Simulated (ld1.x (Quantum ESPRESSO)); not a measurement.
protactinium (Pa) PAW: all-electron and pseudo phase curves

Pa, PAW, made with ld1.x (Quantum ESPRESSO) 7.5 (PBEsol, scalar-relativistic). Core [Xe] 4f14 5d10, reference 5f3 6s2 6p6 6d0 7s2 7p0. Waves: 6s (bound): rcut 2.25, rcutus 2.70 bohr; 7s (bound): rcut 2.25, rcutus 2.70 bohr; 6p (bound): rcut 2.85, rcutus 3.00 bohr; 7p (bound, empty): rcut 2.85, rcutus 3.00 bohr; 6d (bound, empty): rcut 3.15, rcutus 3.60 bohr; 6d channel at 0.9 Ry: rcut 3.15, rcutus 3.60 bohr; 5f (bound): rcut 1.05, rcutus 1.25 bohr; 5f channel at 0.7 Ry: rcut 1.05, rcutus 1.25 bohr. Local part: all-electron potential smoothed inside 2.65 bohr (lloc = -1). Core correction: a·sin(br)/r model core, default radius (ld1.x builds one for every PAW set, though the input has nlcc=.false.). Augmentation charge: PSQ, inside the norm-conserving radii.

The phase is arctan(r·u′/u) with u = r·R(r), unwrapped; energies in Ry, scanned from -5 to 5 Ry. A pole is an energy at which the radial function vanishes at the test radius. The pseudo phase is shifted by a multiple of π to meet the all-electron one at the reference energy, and phase errors are pseudo minus all-electron; the curves can meet again beyond the range given. Levels narrower than the energy grid can be missing from the lists of poles.

Task: For each channel, where are the poles, and over which energies does the pseudopotential scatter like the atom?

Result:

| channel | radius (bohr) | reference energy (Ry) | poles, all-electron | poles, pseudo | unbroken range about the reference energy with phases within 0.05 rad | phase error 1 Ry above the reference energy (rad) |
| --- | --- | --- | --- | --- | --- | --- |
| s | 3.89 | -0.28 | -3.19, 0.79 | -3.19, 0.79 | the whole range | +0.000 |
| p | 3.89 | -0.08 | -1.48, 1.84 | -1.48, 1.84 | below 3.7 | -0.001 |
| d | 3.89 | -0.13 | 0.30, 3.57 | 0.30, 3.71 | below 4.8 | -0.000 |
| f | 3.89 | -0.02 | 0.04, 2.33 | 0.04, 2.33 | below 3.9 | -0.001 |

The ghost test of this file was not conclusive. Its overlap operator is not positive definite in a basis up to 400 Ry (lowest eigenvalue p -0.08, d -0.12), so the file is unfit for use: the generalised eigenproblem breaks down once the basis is large enough, and its test numbers describe a broken file.

Phases in the f channel:

```json
{"E (Ry)": "-5.00", "all-electron": "1.459", "pseudo": "1.459"}
{"E (Ry)": "-4.74", "all-electron": "1.456", "pseudo": "1.456"}
{"E (Ry)": "-4.48", "all-electron": "1.453", "pseudo": "1.453"}
{"E (Ry)": "-4.22", "all-electron": "1.450", "pseudo": "1.450"}
{"E (Ry)": "-3.96", "all-electron": "1.446", "pseudo": "1.446"}
{"E (Ry)": "-3.70", "all-electron": "1.442", "pseudo": "1.442"}
{"E (Ry)": "-3.44", "all-electron": "1.438", "pseudo": "1.438"}
{"E (Ry)": "-3.18", "all-electron": "1.433", "pseudo": "1.433"}
{"E (Ry)": "-2.92", "all-electron": "1.428", "pseudo": "1.428"}
{"E (Ry)": "-2.66", "all-electron": "1.422", "pseudo": "1.422"}
{"E (Ry)": "-2.40", "all-electron": "1.415", "pseudo": "1.415"}
{"E (Ry)": "-2.14", "all-electron": "1.407", "pseudo": "1.407"}
{"E (Ry)": "-1.88", "all-electron": "1.397", "pseudo": "1.397"}
{"E (Ry)": "-1.62", "all-electron": "1.386", "pseudo": "1.386"}
{"E (Ry)": "-1.36", "all-electron": "1.372", "pseudo": "1.372"}
{"E (Ry)": "-1.10", "all-electron": "1.355", "pseudo": "1.355"}
{"E (Ry)": "-0.84", "all-electron": "1.331", "pseudo": "1.331"}
{"E (Ry)": "-0.58", "all-electron": "1.294", "pseudo": "1.294"}
{"E (Ry)": "-0.32", "all-electron": "1.221", "pseudo": "1.221"}
{"E (Ry)": "-0.06", "all-electron": "0.302", "pseudo": "0.299"}
{"E (Ry)": "0.20", "all-electron": "-1.811", "pseudo": "-1.811"}
{"E (Ry)": "0.46", "all-electron": "-1.973", "pseudo": "-1.973"}
{"E (Ry)": "0.72", "all-electron": "-2.226", "pseudo": "-2.226"}
{"E (Ry)": "0.98", "all-electron": "-2.945", "pseudo": "-2.946"}
{"E (Ry)": "1.24", "all-electron": "-4.008", "pseudo": "-4.008"}
{"E (Ry)": "1.50", "all-electron": "-4.404", "pseudo": "-4.404"}
{"E (Ry)": "1.76", "all-electron": "-4.559", "pseudo": "-4.559"}
{"E (Ry)": "2.02", "all-electron": "-4.644", "pseudo": "-4.644"}
{"E (Ry)": "2.28", "all-electron": "-4.702", "pseudo": "-4.702"}
{"E (Ry)": "2.54", "all-electron": "-4.749", "pseudo": "-4.749"}
{"E (Ry)": "2.80", "all-electron": "-4.794", "pseudo": "-4.794"}
{"E (Ry)": "3.06", "all-electron": "-4.846", "pseudo": "-4.845"}
{"E (Ry)": "3.32", "all-electron": "-4.919", "pseudo": "-4.917"}
{"E (Ry)": "3.58", "all-electron": "-5.050", "pseudo": "-5.044"}
{"E (Ry)": "3.84", "all-electron": "-5.413", "pseudo": "-5.385"}
{"E (Ry)": "4.10", "all-electron": "-6.680", "pseudo": "-6.600"}
{"E (Ry)": "4.36", "all-electron": "-7.413", "pseudo": "-7.389"}
{"E (Ry)": "4.62", "all-electron": "-7.613", "pseudo": "-7.602"}
{"E (Ry)": "4.88", "all-electron": "-7.702", "pseudo": "-7.694"}
```

Cost: the calculation behind this took 8.8 s of wall time on one thread (processor not recorded).
